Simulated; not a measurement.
Removal energies from the berkelium ion Bk10+, [Hg] 5f2 6p5, by Delta-SCF beside the eigenvalue of the level emptied. Method: scalar-relativistic Kohn-Sham, BLYP, spin-polarised, spherical densities, finite nucleus; Fermi nuclear charge, rms radius of each element as measured or else 0.836 A^(1/3) + 0.57 fm; computed with a radial shooting solver on a logarithmic mesh with Libxc functionals. Open shells are filled with parallel spins first.

6p: final configuration [Hg] 5f2 6p4; Delta-SCF (eV) 167.38; -eigenvalue (eV) 159.71
5f: final configuration [Hg] 5f1 6p5; Delta-SCF (eV) 172.44; -eigenvalue (eV) 161.52
6s: final configuration [Xe] 4f14 5d10 5f2 6s1 6p5; Delta-SCF (eV) 209.49; -eigenvalue (eV) 200.76
5d: final configuration [Xe] 4f14 5d9 5f2 6s2 6p5; Delta-SCF (eV) 300.19; -eigenvalue (eV) 287.82

Time and hardware: 5 timed runs behind this needed 0.34 s of wall time each, on one thread (processor not recorded).
